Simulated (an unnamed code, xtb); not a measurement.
# Relative energy of two structures of ClGeH2Si

Structure I: a doublet given by its coordinates. Structure II: a doublet given by its coordinates. Both are isolated molecules in the gas phase, relaxed with B3LYP-D3(BJ)/def2-SVP.

I (Å):

```xyz
5

Cl   -0.7894    1.2594   -1.7455
Ge   -1.4252   -1.9326   -0.8950
Si   -2.2693    0.2829   -0.5586
H    -0.1915   -2.3649   -1.7298
H    -2.0708   -3.2006   -0.2724
```

Close contacts (Å): Cl1–Si3 2.13, Ge2–Si3 2.39, Ge2–H4 1.55, Ge2–H5 1.55.

II (Å):

```xyz
5

Cl   -0.7244    1.1552   -0.9619
Ge   -1.5421   -2.3538   -2.4742
Si   -1.2774   -0.8309   -0.6880
H    -1.4347   -0.9766    0.7946
H    -1.9071   -3.3603   -1.2713
```

Close contacts (Å): Cl1–Si3 2.08, Ge2–Si3 2.36, Ge2–H5 1.61, Si3–H4 1.50.

Energies in hartree; the thermal terms are from B3LYP-D3(BJ)/def2-SVP harmonic frequencies (ideal gas, rigid rotor, one conformer each, 298.15 K, 1 atm) and include the zero-point energy:

```
                               I            II
E, CCSD(T)/def2-SVP  −2824.914848  −2824.920709
    E, MP2/def2-SVP  −2824.867317  −2824.873529
  E, MP2/def2-TZVPP  −2825.492789  −2825.500831
  zero-point energy      0.015147      0.015611
       H(298 K) − E      0.021888      0.021965
       G(298 K) − E     −0.016518     −0.015348
```

Correct the CCSD(T) difference for the basis set by the MP2 change, then work out ΔE, ΔE₀, ΔH and ΔG for I → II in kJ/mol (1 Eh = 2625.50 kJ/mol) and the equilibrium ratio [II]/[I].

1. Differences II − I: CCSD(T) −0.005861, MP2 in the small set −0.006212, MP2 in the large set −0.008042 Eh.
2. ΔE = −0.005861 + (−0.008042 − (−0.006212)) = −0.007691 Eh = −20.19 kJ/mol.
3. ΔE₀ = ΔE + ΔZPE = −0.007691 + (+0.000464) Eh = −18.97 kJ/mol.
4. ΔH = ΔE + (+0.000077) Eh = −19.99 kJ/mol.
5. ΔG = ΔE + (+0.001170) Eh = −17.12 kJ/mol, so ΔS = (ΔH − ΔG)/T = −9.6 J/(mol K).
6. kT = 0.9442 mEh, so K = [II]/[I] = exp(−ΔG/kT) = exp(+6.91) ≈ 1.0 × 10^3.

Structure II is favoured at this temperature. An error of 4 kJ/mol in ΔG would change K by a factor of 5. Mirror images and further conformers aren't counted.

Other levels gave ΔE = −55.4 (GFN2-xTB); −8.8 (HF/STO-3G, GFN2-xTB geometries); −46.3 (r2SCAN-D4/def2-SVP, GFN2-xTB geometries); −27.8 (B3LYP-D3(BJ)/def2-SVP); −16.9 (HF/def2-SVP); −16.3 (MP2/def2-SVP); −15.4 (CCSD(T)/def2-SVP) kJ/mol. Open shells are spin-unrestricted. The correlated steps freeze 19 core orbitals; the filled d shell of Ge is correlated, in a basis made for valence electrons. Programs: unnamed code, xtb 6.7.1.

Wall time of the runs with 5 atoms in the input: unnamed code (12 runs), 2.5 s to 2.7 min each. They ran on one thread of Intel Xeon at 2.5 GHz (Skylake/Cascade Lake). Each time covers all that its run computed. The hosts were shared with other jobs. The unnamed code was a development build.
